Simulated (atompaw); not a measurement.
## Scattering properties, PAW (atompaw) potential for uranium (U)

- Element: uranium (U)
- Generator: atompaw 4.2.0.5
- Type: PAW
- Functional: PBE
- Relativity: scalar-relativistic
- Frozen core: [Xe] 4f14
- Valence charge: 24
- Reference configuration: 5d10 5f3 6s2 6p6 6d1 7s2 7p0
- Partial waves: 6s (bound): rc 1.78 bohr; 7s (bound): rc 2.28 bohr; 6p (bound): rc 1.86 bohr; 7p (bound, empty): rc 2.28 bohr; 5d (bound): rc 0.78 bohr; 6d (bound): rc 2.28 bohr; 5f (bound): rc 2.28 bohr; 5f channel at 1.25 Ry: rc 2.28 bohr
- Local potential: troulliermartins scheme with l = 4 at 0 Ry, radius 2.24 bohr
- Core correction: smooth core density matched at 1.74 bohr
- Augmentation charge: sinc compensation charge, radius 1.98 bohr; PAW radius 2.28 bohr; waves and projectors: custom polynom2 7 10 vanderbiltortho

The phase is arctan(r·u′/u) with u = r·R(r), unwrapped; energies in Ry, scanned from -9 to 5 Ry. A pole is an energy at which the radial function vanishes at the test radius. The pseudo phase is shifted by a multiple of π to meet the all-electron one at the reference energy, and phase errors are pseudo minus all-electron; the curves can meet again beyond the range given. Levels narrower than the energy grid can be missing from the lists of poles.

| channel | radius (bohr) | reference energy (Ry) | poles, all-electron | poles, pseudo | unbroken range about the reference energy with phases within 0.05 rad | phase error 1 Ry above the reference energy (rad) |
| --- | --- | --- | --- | --- | --- | --- |
| s | 2.29 | -0.31 | -2.94 | -2.94, 2.83 | below 1.5 | -0.003 |
| p | 2.29 | -0.08 | -0.36 | -0.36 | below 3.1 | -0.000 |
| d | 2.29 | -0.17 | -7.25, 3.09 | -7.24, 2.50 | -7.2 to 2.5 | -0.014 |
| f | 2.29 | -0.25 | 0.22 | 0.22 | below 3.0 | +0.000 |

An occupied level of the Bessel-basis test differs from the generator's by 7.10 Ry, so cutoffs and ghosts were not judged.

Phases in the d channel:

| E (Ry) | all-electron | pseudo |
| --- | --- | --- |
| -9.00 | 1.415 | 1.414 |
| -8.52 | 1.409 | 1.408 |
| -8.04 | 1.400 | 1.400 |
| -7.56 | 1.379 | 1.379 |
| -7.08 | -1.715 | -1.715 |
| -6.60 | -1.743 | -1.744 |
| -6.12 | -1.755 | -1.756 |
| -5.64 | -1.766 | -1.767 |
| -5.16 | -1.778 | -1.779 |
| -4.68 | -1.791 | -1.792 |
| -4.20 | -1.807 | -1.808 |
| -3.72 | -1.826 | -1.828 |
| -3.24 | -1.850 | -1.852 |
| -2.76 | -1.881 | -1.884 |
| -2.28 | -1.925 | -1.927 |
| -1.80 | -1.988 | -1.991 |
| -1.32 | -2.090 | -2.093 |
| -0.84 | -2.281 | -2.284 |
| -0.36 | -2.702 | -2.703 |
| 0.12 | -3.506 | -3.508 |
| 0.60 | -4.117 | -4.128 |
| 1.08 | -4.389 | -4.407 |
| 1.56 | -4.526 | -4.550 |
| 2.04 | -4.608 | -4.642 |
| 2.52 | -4.663 | -4.715 |
| 3.00 | -4.706 | -4.788 |
| 3.48 | -4.740 | -4.895 |
| 3.96 | -4.772 | -5.182 |
| 4.44 | -4.801 | -6.872 |
| 4.92 | -4.832 | -7.572 |

Time and hardware: the atompaw run behind this took 9.9 s of wall time on one thread (processor not recorded).
